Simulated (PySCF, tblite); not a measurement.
Computed geometry: GFN2-xTB, gas phase. One conformer each, none proved a minimum here. Atom numbers follow the mapped SMILES. Open shells are treated by occupation alone.

Question: Order the C–N distances, shortest first.
A. C5–N6 in `[CH2:1]=[C:2]1[CH2:3][CH2:4][C@H:5]1[NH:6][SiH3:7]` with C4–C5–N6–Si7 -157°, C1–C2–C3–C4 166°, C2–C3–C4–C5 8°, C3–C4–C5–N6 -129°, C1–C2–C5–C4 -166°
B. N1–C2 in `[NH2:1][CH2:2][c:3]1[cH:4][cH:5][cH:6][cH:7][cH:8]1` with H–N1–C2–C3 59° and -59°, N1–C2–C3–C4 -88°
C. C5–N6 in `[CH3:1][c:2]1[cH:3][cH:4][c:5]([NH2:6])[cH:7][cH:8]1`
D. N1–C2 in `[NH2+:1][CH2:2][C:3]1=[CH:4][C@@H:5]2[CH:6]=[CH:7][C@H:8]12` (charge +1 and doublet state) with H–N1–C2–C3 -107° and 44°, N1–C2–C3–C4 5°

Answer: C (1.384 Å), D (1.405 Å), A (1.433 Å), B (1.460 Å).

- 1.384 Å: drawn single, aromatic carbon bearing nitrogen to aniline-type nitrogen
- 1.405 Å: drawn single, ends: nitrogen bonded to C and 2 H; carbon bonded to C, N and 2 H
- 1.433 Å: drawn single, sp3 carbon bound to nitrogen to silicon-bound nitrogen
- 1.460 Å: drawn single, primary amine nitrogen to sp3 carbon bound to nitrogen

Question: Order the C–C distances, shortest first.
A. C6–C7 in `[CH:1]#[C:2][C+:3]1[CH2:4][CH2:5][CH:6]=[C:7]1[F:8]` (charge +1)
B. C3–C4 in `[CH2:1]=[C:2]1[CH2:3][CH2:4][C@H:5]1[NH:6][SiH3:7]` with C4–C5–N6–Si7 -157°, C1–C2–C3–C4 166°, C2–C3–C4–C5 8°, C3–C4–C5–N6 -129°, C1–C2–C5–C4 -166°
C. C3–C8 in `[NH2:1][CH2:2][c:3]1[cH:4][cH:5][cH:6][cH:7][cH:8]1` with H–N1–C2–C3 59° and -59°, N1–C2–C3–C4 -88°
D. C2–C7 in `[CH2+:1][c:2]1[cH:3][cH:4][cH:5][cH:6][c:7]1[F:8]` (charge +1)
E. C3–C4 in `[CH3:1][C@@H:2]1[CH2:3][CH2:4][C@@H:5]([CH3:6])[PH2+:7]1` (charge +1) with C1–C2–C3–C4 -161°, C2–C3–C4–C5 52°, C3–C4–C5–C6 -161°, C4–C5–P7–C2 14°
F. C3–C4 in `[NH2+:1][CH2:2][C:3]1=[CH:4][C@@H:5]2[CH:6]=[CH:7][C@H:8]12` (charge +1 and doublet state) with H–N1–C2–C3 -107° and 44°, N1–C2–C3–C4 5°

Answer: F (1.346 Å), A (1.372 Å), C (1.390 Å), D (1.449 Å), E (1.526 Å), B (1.540 Å).

- 1.346 Å: drawn double, ends: carbon bonded to 3 C; carbon bonded to 2 C and H, in a 4-membered ring
- 1.372 Å: drawn double in one of several resonance forms, ends: carbon bonded to 2 C and H; carbon bonded to 2 C and F, in a 5-membered ring
- 1.390 Å: aromatic, substituted aromatic carbon to aromatic CH carbon, in a 6-membered ring
- 1.449 Å: aromatic, substituted aromatic carbon to aromatic C–F carbon, in a 6-membered ring
- 1.526 Å: drawn single, both ends ring CH2 carbon, in a 5-membered ring
- 1.540 Å: drawn single, allylic carbon to four-membered-ring carbon, in a 4-membered ring

Question: Order these C–C–C angles, narrowest first.
A. C5–C6–C7 in `[NH2+:1][CH2:2][C:3]1=[CH:4][C@@H:5]2[CH:6]=[CH:7][C@H:8]12` (charge +1 and doublet state) with H–N1–C2–C3 -107° and 44°, N1–C2–C3–C4 5°
B. C2–C3–C4 in `[CH:1]#[C:2][C+:3]1[CH2:4][CH2:5][CH:6]=[C:7]1[F:8]` (charge +1)
C. C5–C6–C7 in `[CH2+:1][c:2]1[cH:3][cH:4][cH:5][cH:6][c:7]1[F:8]` (charge +1)
D. C2–C5–C4 in `[CH2:1]=[C:2]1[CH2:3][CH2:4][C@H:5]1[NH:6][SiH3:7]` with C4–C5–N6–Si7 -157°, C1–C2–C3–C4 166°, C2–C3–C4–C5 8°, C3–C4–C5–N6 -129°, C1–C2–C5–C4 -166°
E. C2–C3–C4 in `[CH3:1][C@@H:2]1[CH2:3][CH2:4][C@@H:5]([CH3:6])[PH2+:7]1` (charge +1) with C1–C2–C3–C4 -161°, C2–C3–C4–C5 52°, C3–C4–C5–C6 -161°, C4–C5–P7–C2 14°
F. C2–C4–C5 in `[CH3:1][CH:2]([CH3:3])[C@@H:4]1[CH2:5][P@@H+:6]1[CH3:7]` (charge +1) with C1–C2–C4–C5 -84°

Answer: D (88.1°), A (96.1°), E (107.6°), C (118.9°), F (121.0°), B (125.9°).
